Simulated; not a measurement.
C$_{4}$H$_{13}$OSi$_{2}$, charge +1, triplet, at a GFN2-xTB geometry of the parent state (a state made from the parent by changing its charge; the spin is typed, not shown lowest); MP2/6-31G* run with an electronic-structure code.

The program was given this input:
Input:
```yaml
crystal:
  periodic: [false, false, false]
  atoms:
    - {symbol: C, position_ang: [2.54429434, -1.15565672, 0.38551541]}
    - {symbol: Si, position_ang: [1.60568653, 0.50154320, 0.29390979]}
    - {symbol: C, position_ang: [1.73387095, 1.29576066, -1.43611622]}
    - {symbol: O, position_ang: [0.02749470, 0.21813221, 0.61135266]}
    - {symbol: Si, position_ang: [-1.42838258, -0.47349254, 0.40248862]}
    - {symbol: C, position_ang: [-2.73137060, 0.81130966, 0.89853383]}
    - {symbol: C, position_ang: [-1.65077303, -0.99566754, -1.41222267]}
    - {symbol: H, position_ang: [3.60293208, -1.02459373, 0.18627670]}
    - {symbol: H, position_ang: [2.44145708, -1.61798270, 1.36210547]}
    - {symbol: H, position_ang: [2.14578134, -1.85133861, -0.35197875]}
    - {symbol: H, position_ang: [1.16267836, 2.21693490, -1.49629716]}
    - {symbol: H, position_ang: [1.34278761, 0.61356825, -2.18993049]}
    - {symbol: H, position_ang: [2.76356988, 1.52338513, -1.69225210]}
    - {symbol: H, position_ang: [-1.44085649, -1.64656379, 1.28606542]}
    - {symbol: H, position_ang: [-3.73075146, 0.39130508, 0.84458624]}
    - {symbol: H, position_ang: [-2.70420642, 1.68348133, 0.25123265]}
    - {symbol: H, position_ang: [-2.57202969, 1.15494265, 1.91573436]}
    - {symbol: H, position_ang: [-2.61675193, -1.46414242, -1.57349805]}
    - {symbol: H, position_ang: [-1.58480444, -0.14274385, -2.08301828]}
    - {symbol: H, position_ang: [-0.88814898, -1.70849586, -1.71368738]}
basis:
  gaussian:
    orbitals: 6-31G*
total_charge: 1
magnetization: {spin_polarized: true, initial_magnetization: 2}
correlation: {method: mp2}
```

Question: Write the output that the program gives for this input, abridged.

Answer: 
```
Functional definition: HF
1439 factors; integrals over basis functions are off by at most 9.0e-4 eV
mean field evaluation 1: about -22073.0394 eV, gradient 4.0e1 eV
mean field evaluation 2: about -22073.1217 eV, gradient 4.0e1 eV
mean field evaluation 4: about -22080.7180 eV, gradient 5.3e0 eV
mean field evaluation 8: about -22081.2647 eV, gradient 5.1e-1 eV
mean field evaluation 16: about -22081.2711 eV, gradient 5.3e-2 eV
mean field evaluation 32: about -22080.2454 eV, gradient 6.6e0 eV
mean field evaluation 64: about -22073.2593 eV, gradient 4.0e1 eV
mean field evaluation 96: about -22081.2712 eV, gradient 1.5e-2 eV
mean field evaluation 128: about -22081.3832 eV, gradient 1.3e-4 eV
mean field -22081.38317844 eV, -811.4758645087 hartree, gradient 2.1e-6 eV, S^2 2.024991; 13 other end points of the search recorded, 0 dependent functions left out
15 core orbitals not correlated
reference -22081.38317844 eV, -811.4758645087 hartree; 22, 20 occupied and 102, 104 virtual orbitals, 1439 factors
second order -22.22154135 eV of doubles, -0.00000000 eV of singles
Total energy: -22103.60471979 eV, -812.2924910908 hartree
```
